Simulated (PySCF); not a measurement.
# Mayer bond orders and bond lengths

Species: Cu(SMe2)Me, C3H9CuS (singlet state).
Structure used (PBE0-D3(BJ)/def2-SVP), in Å, numbered top down from 1:
```xyz
14
C3H9CuS angstrom
Cu    -0.3525    0.6751   -1.0436
S     -0.3149    0.5891    1.2053
C      1.4246    0.2586    1.5678
C     -1.0408   -1.0280    1.5599
H      1.8036   -0.5701    0.9542
H      1.5491    0.0361    2.6373
H      1.9806    1.1728    1.3210
H     -0.5818   -1.8096    0.9393
H     -0.9262   -1.2645    2.6274
H     -2.1093   -0.9567    1.3175
C     -0.3599    0.7062   -2.9560
H     -1.3902    0.7319   -3.3526
H      0.1353   -0.1814   -3.3873
H      0.1630    1.5968   -3.3470
```

Bond orders from the PBE0/pcSseg-1 (pcSseg-2 on Cu) density (PySCF). Isolated species at its PBE0-D3(BJ)/def2-SVP geometry, gas phase.

Question: Give the Mayer order of every bond between heavy atoms, beside its length.

Answer: 
```
   bond  length (Å)  Mayer order
 Cu1–S2       2.251        0.463
Cu1–C11       1.913        0.959
  S2–C3       1.807        0.963
  S2–C4       1.808        0.963
```

Question: And the bonds to hydrogen?

Answer: C–H: 0.94 to 0.96 (9 bonds).

Question: Sum the orders of all bonds at each heavy atom with more than one neighbour.

Answer: Cu1 1.422, S2 2.389, C3 3.805, C4 3.805, C11 3.841. Orders between atoms that aren't bonded are not in these sums.

For a closed shell the Mayer order of atoms A and B is Σ (PS)μν (PS)νμ over the basis functions μ on A and ν on B, with P the density and S the overlap matrix.

Run time: the PBE0/pcSseg-1 Cu:pcSseg-2 NMR shielding run behind this (14 atoms in its input) needed 36 s (wall time) on one thread of Arm Neoverse V2, with a peak memory of 1.1 GiB. The host was shared with other jobs, which can slow a run.
